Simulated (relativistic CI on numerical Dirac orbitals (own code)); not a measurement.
# Electric-dipole transitions in No47+

Calculated at this level of theory: Dirac-Coulomb-Breit CI, separate exchange-only KLI orbitals for each configuration, model QED (radiative potential, 1s self-energy scaled to tabulated hydrogen-like ionisation energies), unscaled Slater integrals (own radial code, finite nucleus).

Configuration list (outside the closed core [Ar] 3d10): 4s2 4p6 4d10 4f9, 4s2 4p6 4d9 4f10, 4s2 4p5 4d10 4f10, 4s2 4p6 4d10 4f7 5s2, 4s 4p6 4d10 4f10, 4p6 4d10 4f11, 4p6 4d10 4f10 5s, 4p6 4d10 4f9 5s2. Levels of other configurations are missing.

```csv
λ vac (nm),Lower,Upper,A (s⁻¹),log gf,S velocity/length
3.2792,4s2 4p6 4d10 4f9 4K°_17/2 [12],4s2 4p6 4d9 4f10 6K_19/2 [200],1.75e+10,-1.25,0.93
3.2845,4s2 4p6 4d10 4f9 4M°_21/2 [13],4s2 4p6 4d9 4f10 6K_19/2 [200],1.88e+09,-2.22,0.50
3.2879,4s2 4p6 4d10 4f9 4L°_19/2 [14],4s2 4p6 4d9 4f10 6K_19/2 [200],1.85e+09,-2.22,0.85
3.3181,4s2 4p6 4d10 4f9 4M°_21/2 [13],4s2 4p6 4d9 4f10 6L_21/2 [199],6.16e+09,-1.65,0.76
3.3215,4s2 4p6 4d10 4f9 4L°_19/2 [14],4s2 4p6 4d9 4f10 6L_21/2 [199],8.36e+09,-1.52,0.92
3.4014,4s2 4p6 4d10 4f9 2L°_17/2 [30],4s2 4p6 4d9 4f10 6K_19/2 [200],1.90e+09,-2.18,0.97
3.4867,4s2 4p6 4d10 4f9 4K°_17/2 [48],4s2 4p6 4d9 4f10 6K_19/2 [200],7.82e+07,-3.55,0.69
3.4893,4s2 4p6 4d10 4f9 4M°_19/2 [50],4s2 4p6 4d9 4f10 6K_19/2 [200],5.42e+07,-3.70,1.17
3.5218,4s2 4p6 4d10 4f9 2M°_19/2 [58],4s2 4p6 4d9 4f10 6K_19/2 [200],8.53e+06,-4.50,1.14
3.5273,4s2 4p6 4d10 4f9 4M°_19/2 [50],4s2 4p6 4d9 4f10 6L_21/2 [199],6.15e+08,-2.60,0.85
3.5468,4s2 4p6 4d10 4f9 2L°_17/2 [66],4s2 4p6 4d9 4f10 6K_19/2 [200],8.20e+08,-2.51,0.85
3.5553,4s2 4p6 4d10 4f9 2O°_21/2 [54],4s2 4p6 4d9 4f10 6L_21/2 [199],1.81e+07,-4.12,0.37
3.5604,4s2 4p6 4d10 4f9 2M°_19/2 [58],4s2 4p6 4d9 4f10 6L_21/2 [199],3.87e+06,-4.79,0.58
3.5976,4s2 4p6 4d10 4f9 2L°_17/2 [81],4s2 4p6 4d9 4f10 6K_19/2 [200],6.78e+08,-2.58,0.91
3.6430,4s2 4p6 4d10 4f9 2M°_19/2 [89],4s2 4p6 4d9 4f10 6K_19/2 [200],2.89e+06,-4.94,1.56
3.6524,4s2 4p6 4d10 4f9 2M°_17/2 [93],4s2 4p6 4d9 4f10 6K_19/2 [200],2.89e+07,-3.94,0.99
3.6844,4s2 4p6 4d10 4f9 2M°_19/2 [89],4s2 4p6 4d9 4f10 6L_21/2 [199],3.75e+05,-5.78,1.42
3.7577,4s2 4p6 4d10 4f9 4M°_17/2 [117],4s2 4p6 4d9 4f10 6K_19/2 [200],6.92e+06,-4.53,0.94
3.8425,4s2 4p6 4d10 4f9 2O°_21/2 [127],4s2 4p6 4d9 4f10 6L_21/2 [199],1.17e+05,-6.24,0.41
3.8818,4s2 4p6 4d10 4f9 2M°_19/2 [139],4s2 4p6 4d9 4f10 6L_21/2 [199],3.51e+05,-5.76,1.11
4.0266,4s2 4p6 4d10 4f9 2L°_17/2 [166],4s2 4p6 4d9 4f10 6K_19/2 [200],9.72e+05,-5.33,0.85
```

Terms are leading LS components. Brackets give the number of a level in order of energy, since labels repeat. The list gives strong lines, with weight on those to low levels, among the lowest 200 of 2768 levels, so that lines to higher ones, which can be the strongest, are missing. Levels whose partners in the same complex of configurations lie outside the list can be far off, and so can their lines. Rates are taken at the computed energies, electric ones in the length gauge. A velocity-to-length ratio far from 1 marks an uncertain rate.

At this charge energies of transitions that change n are usually good to better than 1 %, and those within a shell (Δn = 0) to a few per cent.

**Question.** From the table, what is the radiative lifetime of 4s2 4p6 4d9 4f10 6K_19/2?

**Answer.** The listed rates from this level add up to about 2.48e+10 s⁻¹, 100 % of its decay; with all channels τ = 4.03e-11 s.

LS names give the leading component of a level, which can be under half, so a name can repeat, a term be missing and a line seem to break the LS rules.

Time and hardware: the calculation behind this took 2.8 s (wall time) on one thread (processor not recorded).
